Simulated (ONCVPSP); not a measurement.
**Pseudopotential generation for dysprosium (Dy): ONCV, LDA (Perdew-Zunger), scalar-relativistic.**

Input for ONCVPSP 4.0.1:

```
# ATOM AND REFERENCE CONFIGURATION
# atsym  z   nc   nv     iexc    psfile
  Dy 66.00    9    5        3      upf
#
#   n    l    f
    1    0    2.00
    2    0    2.00
    2    1    6.00
    3    0    2.00
    3    1    6.00
    3    2   10.00
    4    0    2.00
    4    1    6.00
    4    2   10.00
    4    3   10.00
    5    0    2.00
    5    1    6.00
    6    0    1.75
    6    1    0.25
#
# PSEUDOPOTENTIAL AND OPTIMIZATION
# lmax
    3
#
#   l,   rc,      ep,       ncon, nbas, qcut
    0    1.95    0.00    5    8    7.20
    1    2.25    0.00    5    8    6.20
    2    2.10    0.03    4    7    4.50
    3    1.20    0.00    4    8   15.20
#
# LOCAL POTENTIAL
# lloc, lpopt,  rc(5),   dvloc0
    4    3    1.20    2.00
#
# VANDERBILT-KLEINMAN-BYLANDER PROJECTORs
# l, nproj, debl
    0    2    4.00
    1    2    1.10
    2    2    2.10
    3    2    3.20
#
# MODEL CORE CHARGE
# icmod, fcfact, rcfact
    0    0.00    0.00
#
# LOG DERIVATIVE ANALYSIS
# epsh1, epsh2, depsh
   -3.00    5.00    0.02
#
# OUTPUT GRID
# rlmax, drl
    6.00    0.01
#
# TEST CONFIGURATIONS
# ncnf
    4
# nvcnf
#   n    l    f
    5
    4    3   10.00
    5    0    2.00
    5    1    6.00
    6    0    2.00
    6    1    0.00
#
    5
    4    3   10.00
    5    0    2.00
    5    1    6.00
    6    0    1.00
    6    1    0.00
#
    5
    4    3   10.00
    5    0    2.00
    5    1    6.00
    6    0    0.00
    6    1    0.00
#
    6
    4    3   10.00
    5    0    2.00
    5    1    6.00
    6    0    1.00
    6    1    0.00
    5    2    1.00
#
```

Command:

```bash
oncvpsp.x < Dy.dat > Dy.out
```

The program printed (shortened: citation, most of the input echo, consistency checks and plot data are left out):

```
ONCVPSP  (Optimized Norm-Conservinng Vanderbilt PSeudopotential)
scalar-relativistic version 4.0.1

sratom123: lschfb convergence ERROR n,l,iter=   4   3   4
```

The run stopped because the all-electron bound-state solver failed for one shell.

The run took about 0.05 s on one core of a shared server CPU.
